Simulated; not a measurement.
Calculation: frozen-core SC-NEVPT2@CASSCF(2e,2o)/aug-cc-pVTZ // PBE0-D3(BJ)/def2-TZVPD run with an electronic-structure code.

Input:
```yaml
crystal:
  periodic: [false, false, false]
  atoms:
    - { symbol: O, position_ang: [-0.970899, 0.919276, -0.144414] }
    - { symbol: C, position_ang: [-0.960854, -0.231974, 0.26762] }
    - { symbol: Al, position_ang: [0.871661, -1.183191, 0.975216] }
    - { symbol: O, position_ang: [1.810484, 0.279333, 0.650964] }
    - { symbol: H, position_ang: [-1.983151, -0.748787, 0.244722] }
    - { symbol: H, position_ang: [1.23276, 0.965343, 0.291102] }
basis:
  gaussian: { orbitals: aug-cc-pVTZ }
correlation:
  method: sc_nevpt2
  active_space: { window: { electrons: 2, orbitals: 2 } }
total_charge: -1
```

Output:

```
Functional definition: HF
1398 factors; integrals over basis functions are off by at most 9.5e-4 eV
mean field evaluation 1: about -11719.7040 eV, gradient 2.9e1 eV
mean field evaluation 2: about -11719.8288 eV, gradient 2.9e1 eV
mean field evaluation 4: about -11722.1190 eV, gradient 3.8e0 eV
mean field evaluation 8: about -11722.1934 eV, gradient 4.0e-1 eV
mean field evaluation 16: about -11722.1951 eV, gradient 1.9e-6 eV
mean field -11722.19510205 eV, -430.7827244110 hartree, gradient 1.9e-6 eV, S^2 0.000000; 1 other end points of the search recorded, 0 dependent functions left out; unrestricted orbitals would lower it
reference -11722.19510205 eV, -430.7827244110 hartree; 19, 19 occupied and 215, 215 virtual orbitals, 1398 factors
state -11723.03999878 eV, -430.8137737932 hartree
state -11723.03999878 eV, -430.8137737932 hartree; corrected -11741.96542940 eV, -431.5092705405 hartree
Total energy: -11741.96542940 eV, -431.5092705405 hartree
```
